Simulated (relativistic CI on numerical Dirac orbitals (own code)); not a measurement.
## Inner-shell lines of Ru XXVII

Method of calculation: Dirac-Coulomb-Breit CI, separate exchange-only KLI orbitals for each configuration, model QED, valence Slater integrals scaled by 0.9 (own radial code, finite nucleus).

CI space (outside the closed core 1s2 2s2 3s2 3p6): 2p6, 2p5.3d, 2p5.4s, 2p5.4d. Levels of other configurations are missing.

The table holds the strongest lines. The upper levels have an inner-shell vacancy. Auger decay, open to those above the ionisation limit, is not computed, and radiative decays to configurations outside the model are missing too. Absolute energies can be off by a few tenths of a per cent, and at this charge the scaling can make term splittings too narrow, so close lines can change order. LS names give the leading component, which can be well under half, for lower levels too. Brackets number the levels in order of energy.

```json
{"λ (Å)": "4.59706", "Upper": "2p5.3d 3P°_1 [3]", "Lower": "2p6 1S_0 [1]", "A (s⁻¹)": "3.63e+10", "gA (s⁻¹)": "1.09e+11"}
{"λ (Å)": "4.55359", "Upper": "2p5.3d 1P°_1 [9]", "Lower": "2p6 1S_0 [1]", "A (s⁻¹)": "1.99e+14", "gA (s⁻¹)": "5.96e+14"}
{"λ (Å)": "4.3634", "Upper": "2p5.3d 3D°_1 [13]", "Lower": "2p6 1S_0 [1]", "A (s⁻¹)": "1.50e+14", "gA (s⁻¹)": "4.50e+14"}
{"λ (Å)": "3.81259", "Upper": "2p5.4s 1P°_1 [15]", "Lower": "2p6 1S_0 [1]", "A (s⁻¹)": "2.76e+12", "gA (s⁻¹)": "8.27e+12"}
{"λ (Å)": "3.70335", "Upper": "2p5.4d 3P°_1 [17]", "Lower": "2p6 1S_0 [1]", "A (s⁻¹)": "1.38e+10", "gA (s⁻¹)": "4.13e+10"}
{"λ (Å)": "3.69408", "Upper": "2p5.4d 1P°_1 [23]", "Lower": "2p6 1S_0 [1]", "A (s⁻¹)": "7.53e+13", "gA (s⁻¹)": "2.26e+14"}
{"λ (Å)": "3.66529", "Upper": "2p5.4s 3P°_1 [25]", "Lower": "2p6 1S_0 [1]", "A (s⁻¹)": "4.82e+11", "gA (s⁻¹)": "1.45e+12"}
{"λ (Å)": "3.55965", "Upper": "2p5.4d 3D°_1 [29]", "Lower": "2p6 1S_0 [1]", "A (s⁻¹)": "4.34e+13", "gA (s⁻¹)": "1.30e+14"}
```

The run behind this took 0.13 s on one thread (processor not recorded).
